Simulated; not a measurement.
Reaction (formal exchange of groups at the Al–C bond): `C#[C][Al]([F])[Cl]` + `C=CCC` → `C=C[CH2][Al]([F])[Cl]` + `C#CC`

Computed with an electronic-structure code on PBE0-D4/def2-TZVP structures; ΔE is electronic, products minus reactants. CBS: MP2 limit from def2 TZ/QZ plus the TZ coupled-cluster correction, frozen cores. This one scheme is used for every species. DFT in def2-TZVPP. One conformer a species, not always the lowest.

`C#[C][Al]([F])[Cl]`:

Cartesian coordinates in Å:
```
C 0.639 -1.200 1.307
C 0.235 -0.395 0.502
Al -0.396 0.836 -0.769
F -0.503 2.424 -0.389
Cl -0.972 0.246 -2.669
H 0.996 -1.911 2.018
```

`C=CCC`:

Z-matrix (Å, degrees):
```
C
C 1 1.492
C 1 1.525 2 112.5
H 1 1.094 2 109.5 3 122.8
H 1 1.097 2 109.0 3 -120.9
C 2 1.325 1 125.3 3 -120.1
H 2 1.090 1 115.8 3 59.0
H 3 1.093 1 111.1 2 -58.0
H 3 1.092 1 111.2 2 -178.0
H 3 1.092 1 110.9 2 61.6
H 6 1.086 2 121.3 1 -0.7
H 6 1.084 2 121.7 1 179.5
```

`C=C[CH2][Al]([F])[Cl]`:

Cartesian coordinates in Å:
```
C -0.369 -0.658 1.293
C 0.606 -0.627 0.367
C 0.383 -0.522 -1.101
Al -0.372 1.202 -0.625
F -2.010 1.378 -0.592
Cl 0.796 2.896 -0.261
H -0.137 -0.609 2.348
H -1.415 -0.781 1.021
H 1.629 -0.497 0.715
H -0.400 -1.185 -1.471
H 1.289 -0.598 -1.693
```

`C#CC`:

Cartesian coordinates in Å:
```
C 0.735 1.533 0.026
C 0.216 0.451 0.008
C -0.410 -0.856 -0.015
H 1.194 2.492 0.042
H -1.438 -0.801 0.351
H -0.433 -1.259 -1.030
H 0.137 -1.560 0.617
```

CCSD(T)/CBS gives +0.38 eV.

**Question.** Another level gave +0.35 eV. Which?
A. PBE/def2-TZVPP
B. MP2/def2-TZVPP
C. ωB97M-V/def2-TZVPP
D. CCSD/def2-TZVPP

**Answer.** B. MP2/def2-TZVPP 0.35, PBE 0.19, ωB97M-V 0.27, CCSD/def2-TZVPP 0.42 eV.

Largest T1 diagnostic among the species: 0.012.

Leaving LDA and LC-ωPBE aside and taking each functional with its dispersion term where it has one, the values, not all of them listed here, spread over 0.22 eV, from PBE-D4 to B2PLYP. LDA lies −0.18 eV from PBE without D4. The D4 term adds −0.04 eV with B3LYP and −0.02 eV with PBE0; it sums over pairs of atoms, weighted by their polarisabilities, and B3LYP, whose exchange is more repulsive, gets the larger term. At CCSD(T), def2-SVP lies +0.05 eV from the extrapolated value and def2-TZVPP +0.02 eV.

B3LYP here is the variant with VWN-RPA as its local correlation; programs differ in this.

CCSD(T)/CBS has its own doubt, a few kJ/mol and more with outer-core shells, so smaller differences from it don't rank the levels.

Wall-clock times of runs on species here (6 to 12 atoms): LC-wPBE/def2-TZVPP single point, 0.75 s on 4 threads; PBE0-D4/def2-TZVPP single point (4 runs), 0.75 to 4.5 s each on 2 to 4 threads; CCSD(T)/def2-SVP single point (4 runs), 0.45 to 9 s each on 2 to 4 threads; wB97M-V/def2-TZVPP single point (4 runs), 2.6 to 17 s each on 2 to 4 threads; PBE0-D4/def2-TZVP relaxation (4 runs), 4.9 to 44 s each on 2 to 4 threads; PBE0-D4/def2-TZVP vibrational analysis (4 runs), 21 s to 3.7 min each on 2 to 4 threads. The processor was Arm Neoverse V1 (where recorded). Some hosts were shared, so the times are rough. The program was a development build.
